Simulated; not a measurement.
Reactions of `C[Si](Cl)(Cl)C#N`.

Gas-phase electronic energies from the program, PBE0-D4/def2-TZVP geometries. CBS: MP2 limit from def2 TZ/QZ plus the TZ coupled-cluster correction, frozen cores. This one scheme is used for every species. DFT in def2-TZVPP. Open shells (•) are unrestricted, without spin–orbit coupling. Elements past krypton have def2 core potentials. For Ga, In outer-core shells are correlated without core-valence functions, which leaves a few kJ/mol of doubt a bond. Scalar relativity is left out up to krypton. Each species was taken in one conformer, which may not be the lowest.

```
                                                                            reaction  CCSD(T)/CBS(def2) (eV)
                             `C[Si](Cl)(Cl)C#N` + `C#N` → `N#C[Si](Cl)(Cl)C#N` + CH₄                   -0.03
                                  `C[Si](Cl)(Cl)C#N` + H–F → `C[Si](F)(Cl)C#N` + HCl                   -0.45
                                 `C[Si](Cl)(Cl)C#N` + NH₃ → `C[Si](N)(Cl)Cl` + `C#N`                   -0.34
                                            `C[Si](Cl)(Cl)C#N` → `Cl[Si]Cl` + `CC#N`                    2.08
                                 `C[Si](Cl)(Cl)C#N` + H₂S → `C[Si](S)(Cl)Cl` + `C#N`                   -0.29
                                 `C[Si](Cl)(Cl)C#N` + CH₄ → `C[Si](C)(Cl)Cl` + `C#N`                    0.27
                                    `C[Si](Cl)(Cl)C#N` → `[CH3]`• + `N#C[Si](Cl)Cl`•                       ?
                                  `C[Si](Cl)(Cl)C#N` + CH₄ → `C[Si](C)(Cl)C#N` + HCl                       ?
`C[Si](Cl)(Cl)C#N` + `C[O][Ga]([OH])[OH]` → `C[Si](O)(Cl)C#N` + `C[O][Ga]([OH])[Cl]`                   -0.76
             `C[Si](Cl)(Cl)C#N` + `[OH][InH][F]` → `N#C[O][InH][F]` + `C[SiH](Cl)Cl`                       ?
```

(1) Fill in the missing values. (An estimate is asked.)

Largest T1 diagnostic: 0.017, for `N#C[Si](Cl)Cl`•.

Answers

(1) The calculation gave: `C[Si](Cl)(Cl)C#N` → `[CH3]`• + `N#C[Si](Cl)Cl`•: +4.34 eV; `C[Si](Cl)(Cl)C#N` + CH₄ → `C[Si](C)(Cl)C#N` + HCl: +0.92 eV; `C[Si](Cl)(Cl)C#N` + `[OH][InH][F]` → `N#C[O][InH][F]` + `C[SiH](Cl)Cl`: +0.93 eV.

Wall-clock times of runs on species here (2 to 12 atoms): PBE0-D4/def2-TZVPP single point (23 runs), 0.15 to 5.5 s each on 2 to 4 threads; CCSD(T)/def2-TZVPP single point (23 runs), 0.25 s to 5.4 min each on 2 to 4 threads, plus one NVIDIA H100 GPU for 5 of the runs; PBE0-D4/def2-TZVP relaxation (23 runs), 0.6 to 42 s each on 2 to 4 threads, plus one NVIDIA H100 GPU for 4 of the runs; PBE0-D4/def2-TZVP vibrational analysis (19 runs), 1.2 s to 4.1 min each on 2 to 4 threads, plus one NVIDIA H100 GPU for 2 of the runs. They ran on various AMD EPYC, Arm Neoverse and Intel Xeon processors (where recorded). Some hosts and some GPUs were shared, and the program was a development build.
